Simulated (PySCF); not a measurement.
C2H9AlN, doublet, at a GFN2-xTB geometry (such geometries of metal compounds can be far from the true shape) (the spin is typed, not shown lowest).

Input for PySCF:
```python
from pyscf import gto, scf, dft

mol = gto.M(
    atom='''
Al    0.456125    0.144002    0.585534
C     1.180404    1.024485   -1.104465
H     2.003148    0.453344   -1.551946
H     1.594081    2.014161   -0.884013
H     0.442823    1.182060   -1.901811
C    -1.480744    0.531590    1.089760
H    -1.924994   -0.274222    1.686967
H    -2.158878    0.700176    0.243398
H    -1.551512    1.431537    1.709657
N    -0.211727   -1.598558   -0.615870
H    -0.843515   -1.166499   -1.285046
H    -0.733139   -2.296221   -0.095604
H     0.526492   -2.062913   -1.134221
''',
    basis='sto-3g',
    charge=0,
    spin=1,
    verbose=5,
)

mf = dft.UKS(mol)
mf.xc = 'mn15'
mf.kernel()
```

Problem. What does this run give for the Mulliken (on the basis functions themselves) charges in atom order, dipole moment, nuclear repulsion energy, HOMO energy, number of basis functions, total energy?

Solution. 
```yaml
Mulliken (on the basis functions themselves) charges in atom order: Al1 0.62, C2 -0.42, H3 0.00, H4 0.01, H5 0.01, C6 -0.42, H7 0.00, H8 0.01, H9 0.01, N10 -0.47, H11 0.22, H12 0.21, H13 0.21
dipole_moment: 4.69 D
nuclear_repulsion_energy: 157.3748 Eh
HOMO energy: -0.44 eV
number_of_basis_functions: 33
total_energy: -372.625325 Ha
```

These values belong to the state on which the SCF converged, which isn't shown to be the lowest.
